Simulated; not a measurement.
Values are calculated unless marked as measured or tabulated.
Cs IV, 52 electrons, occupied as [Kr] 4d10 5s2 5p4.

Code: a radial shooting solver on a logarithmic mesh with Libxc functionals. Model: scalar-relativistic Kohn-Sham, PBEsol, spin-polarised, spherical densities, finite nucleus; open shells are filled with parallel spins first (spin-orbit coupling, left out, can overturn this in heavy ions); Fermi nuclear charge, rms radius 4.8041 fm.

Energy parts (eV):
part                      energy
total                 -211739.37
kinetic                223062.12
electron-nucleus      -510947.60
Hartree                 81260.66
exchange-correlation    -5114.55

Orbitals (lengths in bohr, moments of r in powers of bohr; r(90%) holds 90 % of the orbital's charge):
orbital  occ.  eigenvalue (eV)      <r>      <r^4>      <r^2>  r(90%)
1s up       1        -35810.04  0.02612  2.248e-06  0.0009257  0.0470
1s down     1        -35809.93  0.02612  2.248e-06  0.0009257  0.0470
2s up       1        -5642.984   0.1122  0.0003782    0.01484   0.173
2s down     1        -5642.927   0.1122  0.0003782    0.01484   0.173
2p up       3        -5066.258  0.09823  0.0002745    0.01178   0.160
2p down     3        -5066.165  0.09823  0.0002745    0.01178   0.160
3s up       1        -1196.696   0.2992    0.01587     0.1023   0.439
3s down     1        -1196.601   0.2992    0.01587     0.1023   0.439
3p up       3        -1011.075   0.2971    0.01662     0.1024   0.445
3p down     3        -1010.968   0.2971    0.01661     0.1023   0.445
3d up       5        -738.3313   0.2736    0.01419    0.08844   0.429
3d down     5        -738.2288   0.2736    0.01418    0.08843   0.429
4s up       1        -249.7825   0.6946     0.4340     0.5446   1.000
4s down     1        -249.5741   0.6945     0.4331     0.5444   0.999
4p up       3        -190.3759   0.7392     0.5834     0.6218    1.08
4p down     3        -190.1558   0.7387     0.5804     0.6208    1.08
4d up       5        -103.8787   0.8353      1.095     0.8119    1.26
4d down     5        -103.5606   0.8328      1.074     0.8062    1.26
5s up       1         -54.8285    1.672      14.11      3.126    2.39
5s down     1         -53.1131    1.668      14.13      3.117    2.39
5p up       3         -40.3623    1.909      24.63      4.092    2.75
5p down     1         -38.5801    1.917      25.43      4.136    2.77
6s up       0         -19.1009    3.622      295.4      14.59    5.09
4f up       0         -18.9892    1.562      24.96      3.198    2.74
6s down     0         -18.4437    3.684      316.0      15.09    5.18
4f down     0         -17.9195    1.537      25.19      3.134    2.73

The highest occupied level is 5p down at -38.580 eV. For comparison, the ionisation energy in NIST's Atomic Spectra Database is 43 eV (theoretical). In exact Kohn-Sham theory the highest level is minus the ionisation energy, but local and semilocal functionals leave it too shallow, through self-interaction and a potential that decays too fast; potentials with the right tail come closer. Summed over all electrons, <r^2> = 37.37 bohr^2, which gives a Langevin (diamagnetic) susceptibility term of -29.6 x 10^-6 cm^3/mol. The electron density at the nucleus is 3.061e+05 e/bohr^3 (large components only). The spin density at the nucleus is -2.244 e/bohr^3 (1s -0.503, 2s 0.118, 3s 0.059, 4s 0.247, 5s -2.165). The density falls to 0.001 e/bohr^3 at r = 3.59 bohr. Spin moment in Bohr magnetons: 2.

The calculation behind this took 0.32 s of wall time on one thread (processor not recorded).
